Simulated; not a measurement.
`OBB[SiH3]` + `BCS[SiH2]F` → `BCSBO` + `F[SiH2]B[SiH3]`  (redistribution)

Isolated molecules relaxed with PBE0-D4/def2-TZVP; ΔE leaves out vibrations. CCSD(T)/CBS adds triple-zeta CCSD(T) − MP2 to the extrapolated MP2 energy (def2 sets, frozen cores). One conformer a species, not always the lowest. Close contacts that the SMILES don't draw, and that count in the energies: S···B 2.14 Å in `BCSBO`.

| species | CCSD(T)/CBS(def2) energy (Eh) |
| --- | --- |
| `OBB[SiH3]` | -417.44314 |
| `BCS[SiH2]F` | -853.16736 |
| `BCSBO` | -564.26181 |
| `F[SiH2]B[SiH3]` | -706.36214 |

Q: Work out ΔE.

A: ΔE = (-564.26181) + (-706.36214) − (-417.44314) − (-853.16736) = -0.01345 Eh = -35.3 kJ/mol.

Largest T1 diagnostic among the species: 0.014.

In def2-TZVPP, CCSD(T) changes the Hartree–Fock value by −45.3 kJ/mol (the triples alone add −8.7 kJ/mol) and MP2 changes it by −48.4 kJ/mol. The D4 term adds −4.8 kJ/mol with B3LYP and −2.3 kJ/mol with PBE0; it sums over pairs of atoms, weighted by their polarisabilities, and B3LYP, whose exchange is more repulsive, gets the larger term.

B3LYP here is the variant with VWN-RPA as its local correlation; programs differ in this.

Wall times of runs on species here (10 to 11 atoms): PBE0-D4/def2-TZVPP single point (4 runs), 2.1 to 4.1 s each; PBE0-D4/def2-TZVP vibrational analysis (3 runs), 2 to 2.7 min each. They ran on 2 to 4 threads of Arm Neoverse V1 or Arm Neoverse V2 (where recorded). Some hosts were shared with other jobs. The program was a development build.
